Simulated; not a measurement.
Results of a calculation; reference values are marked as such.
Fm64+, configuration [Kr].

Level of theory: Dirac Kohn-Sham, PBE, spin-unpolarised, spherical densities, point nucleus (a radial shooting solver on a logarithmic mesh with Libxc functionals).

Energy parts (Ry):
total: -62860.8703
kinetic: 83506.4501
electron-nucleus: -156006.1932
Hartree: 10438.4391
exchange-correlation: -799.5663

Orbitals (lengths in bohr, moments of r in powers of bohr; <r^-3> diverges for s and p1/2):
| orbital | occ. | eigenvalue (Ry) | <r^-3> |
|---|---|---|---|
| 1s1/2 | 2 | -10769.23 | - |
| 2s1/2 | 2 | -2311.025 | - |
| 2p1/2 | 2 | -2243.223 | - |
| 2p3/2 | 4 | -1811.953 | 48180 |
| 3s1/2 | 2 | -800.8449 | - |
| 3p1/2 | 2 | -771.3770 | - |
| 3p3/2 | 4 | -666.2687 | 12940 |
| 3d3/2 | 4 | -623.5450 | 2324 |
| 3d5/2 | 6 | -603.0951 | 1699 |
| 4s1/2 | 2 | -383.7930 | - |
| 4p1/2 | 2 | -370.6441 | - |
| 4p3/2 | 4 | -334.6039 | 4652 |

The highest occupied level is 4p3/2 at -4552.5 eV. For comparison, the ionisation energy in NIST's Atomic Spectra Database is 4586 eV (theoretical). In exact Kohn-Sham theory the highest level is minus the ionisation energy, but local and semilocal functionals leave it too shallow, through self-interaction and a potential that decays too fast; potentials with the right tail come closer. Summed over all electrons, <r^2> = 0.9940 bohr^2, which gives a Langevin (diamagnetic) susceptibility term of -0.787 x 10^-6 cm^3/mol.

Cost: the run behind this needed 0.11 s on one thread (processor not recorded).
